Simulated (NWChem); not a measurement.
```tsv
	SMILES	formula	geometry optimised at
A	C=CBBr	C2H4BBr	PBE0/def2-SVP
B	C[O][AlH][F]	CH4AlFO	PBE0/def2-SVP
C	FBBr	BHBrF	PBE0/def2-SVP
D	[I][GaH][I]	GaHI2	PBE0/def2-SVP
```

### Question
Rank by dipole moment, lowest first, as NWChem gives it at PBE/def2-SVP; def2 core potentials past Kr. Flexible species stand in one conformer each, which need not be the lowest.

### Answer
C (0.45 D), D (0.84 D), B (1.27 D), A (1.61 D)
